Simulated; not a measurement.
Reactions of `N[B]([GeH3])CF`.

Gas-phase electronic energies from the program, PBE0-D4/def2-TZVP geometries. CBS: MP2 limit from def2 TZ/QZ plus the TZ coupled-cluster correction, frozen cores. This one scheme is used for every species. Functionals use def2-TZVPP. Elements past krypton have def2 core potentials. For Br, Ge, I outer-core shells are correlated without core-valence functions, which leaves a few kJ/mol of doubt a bond. Scalar relativity is left out up to krypton. Each species was taken in one conformer, which may not be the lowest.

```csv
reaction,CCSD(T)/CBS(def2) (kJ/mol)
`N[B]([GeH3])CF` + `CCN` → `CC[NH][GeH3]` + `NBCF`,?
`N[B]([GeH3])CF` + `C[SiH3]` → `N[BH][GeH3]` + `FCC[SiH3]`,?
`N[B]([GeH3])CF` + H₂O → `NB(O)CF` + GeH₄,-117
`N[B]([GeH3])CF` → `NB(F)[CH2][GeH3]`,-239
`N[B]([GeH3])CF` + `FC([SiH3])Br` → `F[CH]([GeH3])Br` + `NB([SiH3])CF`,?
`N[B]([GeH3])CF` + HCl → `NB(Cl)CF` + GeH₄,-84
`N[B]([GeH3])CF` + H₂ → `N[BH][GeH3]` + `CF`,-25
`N[B]([GeH3])CF` + `OI` → `NB(O)CF` + `[GeH3][I]`,-349
`N[B]([GeH3])CF` → `N[BH][GeH3]` + `[CH]F`,393
`N[B]([GeH3])CF` + `CO[SiH2]S[SiH3]` → `CO[SiH2][S][GeH3]` + `NB([SiH3])CF`,17
```

Task: Fill in the missing values. (Estimate.)

Result: The calculation gave: `N[B]([GeH3])CF` + `CCN` → `CC[NH][GeH3]` + `NBCF`: -15.4 kJ/mol; `N[B]([GeH3])CF` + `C[SiH3]` → `N[BH][GeH3]` + `FCC[SiH3]`: +30.1 kJ/mol; `N[B]([GeH3])CF` + `FC([SiH3])Br` → `F[CH]([GeH3])Br` + `NB([SiH3])CF`: +9.9 kJ/mol.

Largest T1 diagnostic: 0.018, for `[CH]F`.

Wall-clock times of runs on species here (2 to 13 atoms): PBE0-D4/def2-TZVPP single point (23 runs), 0.05 to 4.9 s each on 2 to 4 threads, plus one NVIDIA H100 GPU for one of the runs; PBE0-D4/def2-TZVP relaxation (23 runs), 0.15 to 78 s each on 2 to 4 threads, plus one NVIDIA H100 GPU for 2 of the runs. They ran on various AMD EPYC, Arm Neoverse and Intel Xeon processors (where recorded). Some hosts and some GPUs were shared, so the times are rough. The program was a development build.
